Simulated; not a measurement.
Species: the aluminium ion Al3+. Configuration: [Ne] (the NIST ground configuration).

Method: non-relativistic Kohn-Sham, TPSS, spin-polarised, spherical densities, point nucleus; meta-GGA in the generalised Kohn-Sham scheme; computed with a radial shooting solver on a logarithmic mesh with Libxc functionals.

Energy parts (hartree):
part                      energy
total                 -240.43013
kinetic                240.08211
electron-nucleus      -561.27618
Hartree                 98.61760
exchange-correlation   -17.85367

Orbitals (lengths in bohr, moments of r in powers of bohr; r(90%) holds 90 % of the orbital's charge):
1s: occ. 2; eigenvalue (hartree) -56.95070; r(90%) 0.215
2s: occ. 2; eigenvalue (hartree) -5.27234; r(90%) 0.983
2p: occ. 6; eigenvalue (hartree) -3.84208; r(90%) 1.01

The highest occupied level is 2p at -104.55 eV. The density falls to 0.001 e/bohr^3 at r = 1.97 bohr. Virial ratio -V/T = 2.00145. Summed over all electrons, <r^2> = 3.676 bohr^2, which gives a Langevin (diamagnetic) susceptibility term of -2.91 x 10^-6 cm^3/mol. For comparison, the ionisation energy in NIST's Atomic Spectra Database is 119.99 eV (measured). In exact Kohn-Sham theory the highest level is minus the ionisation energy, but local and semilocal functionals leave it too shallow, through self-interaction and a potential that decays too fast; potentials with the right tail come closer.

The run behind this needed 0.1 s on one thread (processor not recorded).
